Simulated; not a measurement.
Reactions of FGe2H6N, SMILES `[F][GeH2][NH][GeH3]`.

Isolated molecules relaxed with PBE0-D4/def2-TZVP; ΔE leaves out vibrations. CCSD(T)/CBS is the MP2 limit (def2-TZVPP, def2-QZVPP) plus CCSD(T) − MP2 in def2-TZVPP, frozen cores. This one scheme is used for every species. Functionals use def2-TZVPP. def2 core potentials past Kr. For Ge, Te outer-core shells are correlated without core-valence functions, which leaves a few kJ/mol of doubt a bond. Scalar relativity is left out up to krypton. One conformer a species, not always the lowest.

| reaction | r2SCAN-D4 (kJ/mol) | CCSD/CBS(def2) (kJ/mol) | PBE0-D4 (kJ/mol) | PBE-D4 (kJ/mol) |
| --- | --- | --- | --- | --- |
| `[F][GeH2][NH][GeH3]` + BH₃ → `[BH2][GeH2][F]` + `[NH2][GeH3]` | 33 | 41 | 31 | 25 |
| `[F][GeH2][NH][GeH3]` + `[CH3][GeH]([F])[Cl]` → `[F][GeH]([Cl])[GeH3]` + `C[NH][GeH2][F]` | 59 | 67 | 52 | 45 |
| `[F][GeH2][NH][GeH3]` + `N=CF` → `N=[C](F)[GeH3]` + `[NH2][GeH2][F]` | 20 | 28 | 22 | 15 |
| `[F][GeH2][NH][GeH3]` + NH₃ → `[NH2][GeH2][F]` + `[NH2][GeH3]` | 9 | 13 | 10 | 9 |
| `[F][GeH2][NH][GeH3]` + `CO[SiH2]F` → `F[SiH2][O][GeH3]` + `C[NH][GeH2][F]` | -45 | -45 | -43 | -43 |
| `[F][GeH2][NH][GeH3]` + `BO[SiH3]` → `BO[SiH2][GeH2][F]` + `[NH2][GeH3]` | 23 | 34 | 18 | 12 |
| `[F][GeH2][NH][GeH3]` + `[CH3][Zn][TeH]` → `[CH3][Zn][Te][GeH2][F]` + `[NH2][GeH3]` | -60 | -51 | -60 | -61 |
| `[F][GeH2][NH][GeH3]` + `CCN` → `CC[NH][GeH3]` + `[NH2][GeH2][F]` | 7 | 9 | 7 | 6 |
| `[F][GeH2][NH][GeH3]` + `[OH][GeH2][F]` → `[F][GeH2][O][GeH3]` + `[NH2][GeH2][F]` | -28 | -25 | -24 | -24 |

Task: Give the CCSD(T)/CBS values in the same order. (An estimate is asked.)

Result: The calculation gave: 42, 67, 27, 14, -44, 34, -53, 8, -24 kJ/mol.

Largest T1 diagnostic: 0.013, for `N=CF`.

Wall times of runs on species here (4 to 13 atoms): PBE-D4/def2-TZVPP single point (21 runs), 0.65 to 5.5 s each on 2 to 4 threads, plus one NVIDIA H100 GPU for one of the runs; PBE0-D4/def2-TZVP vibrational analysis (19 runs), 3.5 s to 2.6 min each on 2 to 4 threads, plus one NVIDIA H100 GPU for 3 of the runs. They ran on various AMD EPYC and Arm Neoverse processors (where recorded). Some hosts and some GPUs were shared, and the program was a development build.
